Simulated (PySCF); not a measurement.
## Bonding in AlMe2(fmdMe)

Species: AlMe2(fmdMe), C₅H₁₃AlN₂.
Cartesian coordinates in Å at the PBE0-D3(BJ)/def2-SVP level; atoms count from 1:
```xyz
21
C5H13AlN2 angstrom
Al     0.7135   -0.0105    0.5183
C      0.5136   -0.0488    2.4723
H     -0.5402    0.0311    2.7863
H      1.0645    0.7756    2.9571
H      0.9121   -0.9847    2.9015
C      2.4863    0.0121   -0.3283
H      2.4326   -0.0842   -1.4254
H      3.1304   -0.8040    0.0421
H      3.0210    0.9532   -0.1103
N     -0.6164    1.1127   -0.4063
C     -1.0576    2.4338   -0.7303
C     -1.2055    0.0148   -0.8359
N     -0.6277   -1.0991   -0.4345
C     -1.0945   -2.4067   -0.7775
H     -1.3096    3.0083    0.1775
H     -1.9546    2.4164   -1.3737
H     -0.2755    2.9996   -1.2651
H     -2.1071    0.0277   -1.4790
H     -0.3271   -2.9763   -1.3292
H     -1.9969   -2.3624   -1.4119
H     -1.3481   -2.9925    0.1226
```

Bond orders from the PBE0/pcSseg-1 (pcSseg-2 on Al) density (PySCF). The structure is a single PBE0-D3(BJ)/def2-SVP conformer in the gas phase; no vibrational or solvent corrections.

(1) Give the Mayer order of every bond, beside its length.

## Answers

(1) 
```tsv
bond	length (Å)	Mayer order
Al1–C2	1.965	0.912
Al1–C6	1.965	0.911
Al1–N10	1.971	0.485
Al1–N13	1.973	0.484
C2–H3	1.102	0.951
C2–H4	1.104	0.954
C2–H5	1.104	0.954
C6–H7	1.103	0.952
C6–H8	1.104	0.954
C6–H9	1.104	0.954
N10–C11	1.430	0.978
N10–C12	1.318	1.358
C11–H15	1.103	0.958
C11–H16	1.104	0.960
C11–H17	1.104	0.958
C12–N13	1.318	1.359
C12–H18	1.108	0.934
N13–C14	1.430	0.978
C14–H19	1.103	0.958
C14–H20	1.104	0.960
C14–H21	1.104	0.958
```

By pair of heavy elements: Al–C: all 2 within 0.02 of one another (0.911 to 0.912). Al–N: all 2 within 0.02 of one another (0.484 to 0.485). C–N: lowest N10–C11 and N13–C14 (0.978, 1.430 Å), highest C12–N13 and N10–C12 (1.359, 1.318 Å). Bonds named together lie within 0.004.

Task: Sum the orders of all bonds at each heavy atom with more than one neighbour.

Result: Al1 2.792, C2 3.771, C6 3.771, N10 2.821, C11 3.854, C12 3.651, N13 2.821, C14 3.854. Orders between atoms that aren't bonded are not in these sums.

The Mayer order sums products of elements of PS (density times overlap matrix) between the two atoms' basis functions, so it depends on the basis set.

The PBE0/pcSseg-1 Al:pcSseg-2 NMR shielding run behind this (21 atoms in its input) took 42 s of wall time on 2 threads of Intel Xeon Platinum 8259CL, with a peak memory of 1.9 GiB. The host was shared, so the time is rough.
